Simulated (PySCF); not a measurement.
Isomers of C7H11OP, mass 142.055 u with the commonest isotopes. Method: PBE0/pcSseg-1 in PySCF (dipole) on a GFN2-xTB geometry, gas phase. One conformer each, none proved a minimum here; rigid rotors.

Question: Order these by dipole moment, largest first.
A. `[CH3:1][CH:2]1[CH:3]=[CH:4][P:5]([CH2:6][OH:7])[CH:8]=[CH:9]1` with C4–P5–C6–O7 42°, P5–C6–O7–H 52°, C1–C2–C3–C4 -83°, C3–C4–P5–C6 -131°, C4–P5–C8–C9 33°, C1–C2–C9–C8 83°
B. `[CH2:1]=[CH:2][P:3]1[CH2:4][CH:5]=[C:6]([O:7][CH3:8])[CH2:9]1` with C1–C2–P3–C4 -132°, C5–C6–O7–C8 1°, C2–P3–C4–C5 -78°, P3–C4–C5–C6 -14°, C5–C6–C9–P3 15°, C2–P3–C9–C6 78°
C. `[CH3:1][CH2:2][P@@:3]1(=[O:4])[CH:5]=[CH:6][CH:7]=[C:8]1[CH3:9]` with C1–C2–P3–O4 -56°
D. `[CH2:1]=[CH:2][P@@:3]1(=[O:4])[CH:5]=[C:6]([CH3:7])[CH2:8][CH2:9]1` with C1–C2–P3–O4 0°, C2–P3–C5–C6 96°, C5–C6–C8–C9 18°, C6–C8–C9–P3 -24°, C2–P3–C9–C8 -87°
E. `[CH2:1]=[CH:2][CH2:3][P@@:4]([CH3:5])(=[O:6])[C:7]#[C:8][CH3:9]` with C1–C2–C3–P4 116°, C2–C3–P4–C5 -68°
F. `[CH:1]#[C:2][CH2:3][P:4]([CH2:5][CH3:6])[C:7]([CH3:8])=[O:9]` with C2–C3–P4–C5 70°, C3–P4–C5–C6 180°, C3–P4–C7–C8 85°

Answer: D (4.69 D), E (4.51 D), C (4.08 D), B (2.08 D), A (1.61 D), F (1.36 D).

Question: Order these by rotational constant C, largest first.
A. `[CH2:1]=[CH:2][P@@:3]1(=[O:4])[CH:5]=[C:6]([CH3:7])[CH2:8][CH2:9]1` with C1–C2–P3–O4 0°, C2–P3–C5–C6 96°, C5–C6–C8–C9 18°, C6–C8–C9–P3 -24°, C2–P3–C9–C8 -87°
B. `[CH3:1][c:2]1[cH:3][p:4][c:5]([CH:6]([CH3:7])[CH3:8])[o:9]1` with P4–C5–C6–C7 -68°
C. `[CH3:1][CH:2]1[CH:3]=[CH:4][P:5]([CH2:6][OH:7])[CH:8]=[CH:9]1` with C4–P5–C6–O7 42°, P5–C6–O7–H 52°, C1–C2–C3–C4 -83°, C3–C4–P5–C6 -131°, C4–P5–C8–C9 33°, C1–C2–C9–C8 83°
D. `[CH2:1]=[CH:2][P:3]1[CH2:4][CH:5]=[C:6]([O:7][CH3:8])[CH2:9]1` with C1–C2–P3–C4 -132°, C5–C6–O7–C8 1°, C2–P3–C4–C5 -78°, P3–C4–C5–C6 -14°, C5–C6–C9–P3 15°, C2–P3–C9–C6 78°
E. `[CH:1]#[C:2][CH2:3][P:4]([CH2:5][CH3:6])[C:7]([CH3:8])=[O:9]` with C2–C3–P4–C5 70°, C3–P4–C5–C6 180°, C3–P4–C7–C8 85°
F. `[CH3:1][CH2:2][P@@:3]1(=[O:4])[CH:5]=[CH:6][CH:7]=[C:8]1[CH3:9]` with C1–C2–P3–O4 -56°
G. `[CH2:1]=[CH:2][CH2:3][P@@:4]([CH3:5])(=[O:6])[C:7]#[C:8][CH3:9]` with C1–C2–C3–P4 116°, C2–C3–P4–C5 -68°

Answer: F (1013 MHz), C (959.1 MHz), A (897.2 MHz), B (811.7 MHz), D (777.8 MHz), E (732.7 MHz), G (651.2 MHz).

Question: Order these by radius of gyration √(Σ m r²/M), smallest first.
A. `[CH2:1]=[CH:2][CH2:3][P@@:4]([CH3:5])(=[O:6])[C:7]#[C:8][CH3:9]` with C1–C2–C3–P4 116°, C2–C3–P4–C5 -68°
B. `[CH2:1]=[CH:2][P@@:3]1(=[O:4])[CH:5]=[C:6]([CH3:7])[CH2:8][CH2:9]1` with C1–C2–P3–O4 0°, C2–P3–C5–C6 96°, C5–C6–C8–C9 18°, C6–C8–C9–P3 -24°, C2–P3–C9–C8 -87°
C. `[CH3:1][c:2]1[cH:3][p:4][c:5]([CH:6]([CH3:7])[CH3:8])[o:9]1` with P4–C5–C6–C7 -68°
D. `[CH3:1][CH:2]1[CH:3]=[CH:4][P:5]([CH2:6][OH:7])[CH:8]=[CH:9]1` with C4–P5–C6–O7 42°, P5–C6–O7–H 52°, C1–C2–C3–C4 -83°, C3–C4–P5–C6 -131°, C4–P5–C8–C9 33°, C1–C2–C9–C8 83°
E. `[CH:1]#[C:2][CH2:3][P:4]([CH2:5][CH3:6])[C:7]([CH3:8])=[O:9]` with C2–C3–P4–C5 70°, C3–P4–C5–C6 180°, C3–P4–C7–C8 85°
F. `[CH3:1][CH2:2][P@@:3]1(=[O:4])[CH:5]=[CH:6][CH:7]=[C:8]1[CH3:9]` with C1–C2–P3–O4 -56°

Answer: F (2.023 Å), D (2.072 Å), B (2.143 Å), C (2.183 Å), E (2.277 Å), A (2.448 Å).

| SMILES | point group | Ia (u·Å²) | Ib (u·Å²) | Ic (u·Å²) | κ | μa (D) | μb (D) | μc (D) |
| --- | --- | --- | --- | --- | --- | --- | --- | --- |
| C#CCP(CC)C(C)=O | C1 | 286.59 | 496.51 | 689.77 | -0.45 | 0.39 | 1.14 | 0.64 |
| CC1C=CP(CO)C=C1 | – | 186.06 | 506.58 | 526.93 | -0.96 | 1.25 | 0.87 | 0.53 |
| C=C[P@@]1(=O)C=C(C)CC1 | C1 | 190.88 | 550.71 | 563.29 | -0.98 | 3.03 | 2.51 | 2.55 |
| C=CP1CC=C(OC)C1 | C1 | 184.91 | 614.83 | 649.72 | -0.95 | 1.48 | 0.21 | 1.45 |
| Cc1cpc(C(C)C)o1 | near Cs | 199.76 | 531.35 | 622.58 | -0.84 | 0.76 | 1.47 | 0.08 |
| C=CC[P@@](C)(=O)C#CC | C1 | 195.67 | 731.44 | 776.07 | -0.96 | 1.79 | 3.17 | 2.67 |
| CC[P@@]1(=O)C=CC=C1C | C1 | 253.22 | 410.67 | 498.87 | -0.56 | 1.32 | 0.87 | 3.76 |

Time and hardware: 7 timed runs behind this (PBE0/pcSseg-1 NMR shielding; inputs of 20 atoms) took 40 s to 2 min of wall time each (median 45 s), on one thread of Arm Neoverse N1 or Arm Neoverse V1 (where recorded). Some hosts were shared with other jobs, which can slow a run.
